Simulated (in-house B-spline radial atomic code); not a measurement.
Successive ionisation energies of seaborgium; each step leads to the configuration of the next row (after the last: [Rn] 5f12). Dirac energy differences include first-order Breit, QED and recoil terms. NIST's values go from ground level to ground level; the uncertainty of those that are theory runs from under 0.1 % in few-electron ions to several per cent in heavy many-electron ones. Computed with an all-electron radial atomic-structure program (B-spline basis): Dirac-Hartree-Fock, average of the configuration, finite nuclei.

```tsv
ion	configuration	ionisation energy (eV)	tabulated value (eV)	tabulated kind	computed minus tabulated (eV)	highest orbital	largest mean radius (bohr)
Sg	[Rn] 5f14 6d4 7s2	6.30	7.8	semi-empirical	-1.50	6d5/2	3.129
Sg+	[Rn] 5f14 6d3 7s2	15.84	17.1	semi-empirical	-1.26	6d5/2	2.8863
Sg2+	[Rn] 5f14 6d3 7s1	?	?	semi-empirical	?	?	?
Sg3+	[Rn] 5f14 6d3	33.22	35.5	semi-empirical	-2.28	6d5/2	2.02
Sg4+	[Rn] 5f14 6d2	44.79	47.2	semi-empirical	-2.41	6d5/2	1.9254
Sg5+	[Rn] 5f14 6d1	57.06	59.3	semi-empirical	-2.24	6d5/2	1.8488
Sg6+	[Rn] 5f14	?	?	tabulated theory	?	?	?
Sg7+	[Rn] 5f13	129.33	122	tabulated theory	7.33	6p3/2	1.338
```

(1) Fill in the row of Sg2+.

(2) Fill in the row of Sg6+.

(3) Where is the largest jump?

Where a p, d or f electron is removed, the computed value is a mean over both j, so it misses the tabulated one by a part of the spin-orbit splitting; averaging over terms and missing correlation add to the gap, relatively most at low charge.

Results:

(1) ionisation energy (eV): 24.07; tabulated value (eV): 25.8; computed minus tabulated (eV): -1.73; highest orbital: 6d5/2; largest mean radius (bohr): 2.7435.

(2) ionisation energy (eV): 106.89; tabulated value (eV): 109; computed minus tabulated (eV): -2.11; highest orbital: 5f7/2; largest mean radius (bohr): 1.3726.

(3) From Sg to Sg+, by a factor of 2.51 (6.3004 to 15.838 eV); the highest orbital goes from 6d5/2 to 6d5/2.

Run times: 9 timed runs behind this took 1.5 to 3 s of wall time each (median 2.1 s), on one thread (processor not recorded).
